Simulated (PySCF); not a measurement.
The second ionisation energy along the 6p block

Calculated with PySCF 2.14 from differences of total energies of unrestricted determinants, without spin-orbit coupling. Values in eV. The last column holds reference values (NIST; (s) semi-empirical, (t) theoretical, else measured). Unmarked ones compare directly (S terms, centres of terms, or small fine structure); those marked * lie between the lowest fine-structure levels and include a spin-orbit shift.

```json
{"element": "Tl (ANO-RCC-VTZP, spin-free X2C)", "configurations": "[Xe] 4f14 5d10 6s2 → [Xe] 4f14 5d10 6s1", "MP2 (valence and next inner shell)": "20.467", "SCS-MP2 (valence and next inner shell)": "20.325", "CCSD (valence and next inner shell)": "20.072", "CCSD(T) (valence and next inner shell)": "20.211", "LDA": "20.960", "PBE0": "20.185", "reference": "20.428"}
{"element": "Pb (ANO-RCC-VTZP, spin-free X2C)", "configurations": "[Xe] 4f14 5d10 6s2 6p1 → [Xe] 4f14 5d10 6s2", "MP2 (valence and next inner shell)": "13.653", "SCS-MP2 (valence and next inner shell)": "13.561", "CCSD (valence and next inner shell)": "13.652", "CCSD(T) (valence and next inner shell)": "13.674", "LDA": "13.947", "PBE0": "13.756", "reference": "13.869"}
{"element": "Bi (ANO-RCC-VTZP, spin-free X2C)", "configurations": "[Xe] 4f14 5d10 6s2 6p2 → [Xe] 4f14 5d10 6s2 6p1", "MP2 (valence and next inner shell)": "15.890", "SCS-MP2 (valence and next inner shell)": "15.757", "CCSD (valence and next inner shell)": "15.829", "CCSD(T) (valence and next inner shell)": "15.857", "LDA": "16.044", "PBE0": "15.876", "reference": "16.703 *"}
{"element": "Po (ANO-RCC-VTZP, spin-free X2C)", "configurations": "[Xe] 4f14 5d10 6s2 6p3 → [Xe] 4f14 5d10 6s2 6p2", "MP2 (valence and next inner shell)": "18.135", "SCS-MP2 (valence and next inner shell)": "17.951", "CCSD (valence and next inner shell)": "18.017", "CCSD(T) (valence and next inner shell)": "18.051", "LDA": "18.084", "PBE0": "17.975", "reference": "19.3 ± 1.7 (s) *"}
{"element": "At (ANO-RCC-VTZP, spin-free X2C)", "configurations": "[Xe] 4f14 5d10 6s2 6p4 → [Xe] 4f14 5d10 6s2 6p3", "MP2 (valence and next inner shell)": "17.607", "SCS-MP2 (valence and next inner shell)": "17.602", "CCSD (valence and next inner shell)": "17.653", "CCSD(T) (valence and next inner shell)": "17.701", "LDA": "18.112", "PBE0": "17.773", "reference": "17.88 ± 0.02 (s) *"}
{"element": "Rn (ANO-RCC-VTZP, spin-free X2C)", "configurations": "[Xe] 4f14 5d10 6s2 6p5 → [Xe] 4f14 5d10 6s2 6p4", "MP2 (valence and next inner shell)": "19.864", "SCS-MP2 (valence and next inner shell)": "19.803", "CCSD (valence and next inner shell)": "19.799", "CCSD(T) (valence and next inner shell)": "19.848", "LDA": "20.198", "PBE0": "19.880", "reference": "18.99 ± 0.06 (t) *"}
```

For Bi, Po, At, Rn a determinant mixes LS terms or the coupling is close to jj, so these rows are model values.

"Valence" correlates the outer s and p shells and, in groups 3 to 12 and the f block, the outer d or f shell, open or full, or the next shell where the ion has no valence electron left; the wider scheme adds the next inner shell.
